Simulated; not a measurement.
C₁₀H₁₈CoO₆⁻, that is trans-Co(H2O)2(acac)2 with one electron more. The state is a triplet with charge -1. Geometry r2SCAN-D4/def2-SVP, that of the neutral quartet.

```xyz
35

Co    0.000    0.001    0.000
O     1.494   -1.554   -0.476
H     0.816   -2.199   -0.736
H     1.652   -1.761    0.460
O    -1.494    1.555    0.476
H    -1.653    1.762   -0.459
H    -0.817    2.200    0.737
O     0.176   -0.643    1.893
C    -0.738   -1.232    2.553
C    -0.549   -1.266    4.050
C    -1.871   -1.851    1.984
C    -2.109   -1.943    0.596
C    -3.318   -2.698    0.100
O    -1.362   -1.443   -0.304
H    -1.332   -1.833    4.571
H     0.437   -1.698    4.283
H    -0.534   -0.231    4.431
H    -2.584   -2.332    2.657
H    -3.896   -3.167    0.908
H    -2.997   -3.468   -0.620
H    -3.969   -2.003   -0.456
O    -0.175    0.642   -1.894
C     0.741    1.229   -2.554
C     0.555    1.257   -4.051
C     1.872    1.850   -1.984
C     2.107    1.946   -0.596
C     3.312    2.706   -0.099
O     1.359    1.446    0.304
H     1.338    1.825   -4.572
H     0.545    0.221   -4.429
H    -0.432    1.685   -4.288
H     2.585    2.330   -2.657
H     3.896    3.166   -0.907
H     3.958    2.017    0.470
H     2.986    3.484    0.609
```

Single mean-field runs in def2-TZVP are fitted with def2-universal-jkfit. At PBE-D4/def2-TZVP, revPBE-D4/def2-TZVP, r2SCAN-D4/def2-TZVP, PBE0-D4/def2-TZVP and others the charge -1 triplet is spin-contaminated (final ⟨S²⟩ up to 2.63, 2.00 for a pure state). At PBE-D4/def2-TZVP, revPBE-D4/def2-TZVP, r2SCAN-D4/def2-TZVP, PBE0-D4/def2-TZVP and others the highest occupied level of the charge -1 triplet lies above zero (up to 1.94 eV). Energy differences disagree on whether the electron is bound (positive means bound): 0.57 eV (vertical, against the charge 0 quartet, at revPBE-D4/def2-TZVP), but -0.20 eV at LC-ωPBE (ω = 0.20 bohr⁻¹)/def2-SVP.

(1) Estimate the α-spin orbital energies around the gap (eV) with PBE-D4/def2-TZVP, revPBE-D4/def2-TZVP, r2SCAN-D4/def2-TZVP, PBE0-D4/def2-TZVP, CAM-B3LYP-D4/def2-TZVP.

Answers

(1) 
| orbital | PBE-D4/def2-TZVP | revPBE-D4/def2-TZVP | r2SCAN-D4/def2-TZVP | PBE0-D4/def2-TZVP | CAM-B3LYP-D4/def2-TZVP |
| --- | --- | --- | --- | --- | --- |
| HOMO−13 | -4.19 | -4.10 | -4.50 | -5.85 | -7.30 |
| HOMO−12 | -4.10 | -4.04 | -4.44 | -5.77 | -7.14 |
| HOMO−11 | -4.08 | -3.98 | -4.29 | -5.44 | -6.88 |
| HOMO−10 | -2.93 | -2.85 | -3.28 | -4.99 | -6.26 |
| HOMO−9 | -2.33 | -2.24 | -2.61 | -4.31 | -5.47 |
| HOMO−8 | -2.13 | -2.05 | -2.49 | -3.95 | -5.38 |
| HOMO−7 | -1.51 | -1.42 | -1.75 | -3.64 | -4.45 |
| HOMO−6 | -1.43 | -1.34 | -1.61 | -3.13 | -4.23 |
| HOMO−5 | -1.28 | -1.19 | -1.43 | -3.03 | -4.13 |
| HOMO−4 | -0.04 | 0.01 | -0.79 | -2.59 | -3.52 |
| HOMO−3 | 0.58 | 0.65 | -0.06 | -2.35 | -3.41 |
| HOMO−2 | 0.67 | 0.73 | 0.15 | -2.27 | -3.19 |
| HOMO−1 | 0.85 | 0.92 | 0.41 | -1.84 | -2.87 |
| HOMO | 1.56 | 1.63 | 1.06 | -1.08 | -1.97 |
| LUMO | 2.21 | 2.32 | 2.57 | 3.35 | 4.38 |
| LUMO+1 | 2.47 | 2.57 | 2.71 | 3.42 | 4.47 |
| LUMO+2 | 3.03 | 3.13 | 3.66 | 3.80 | 4.55 |
| LUMO+3 | 3.64 | 3.74 | 4.31 | 4.48 | 5.23 |
| LUMO+4 | 3.90 | 4.00 | 4.65 | 4.76 | 5.48 |
| LUMO+5 | 3.98 | 4.05 | 4.85 | 4.78 | 5.58 |
| β HOMO | 1.85 | 1.94 | 1.61 | 1.25 | 0.45 |
| β LUMO | 2.13 | 2.23 | 2.15 | 2.58 | 3.46 |

Wall times with 35 atoms in the input: PBE-D4/def2-TZVP single point, 6 s; revPBE-D4/def2-TZVP single point, 8.5 s; PBE0-D4/def2-TZVP single point, 9 s; r2SCAN-D4/def2-TZVP single point, 10 s; CAM-B3LYP-D4/def2-TZVP single point, 11 s. They ran on one NVIDIA H100 GPU, with 2 threads of AMD EPYC 7R13. Launch command: `dft run in.yaml --threads 2 --pin off --events-out ev --progress --plain --max-ram 22528MiB --backend cuda --devices 0, --max-vram 18GiB`. The times give a sense of scale, and aren't a controlled comparison. The hosts and some GPUs were shared, and the program was a development build.
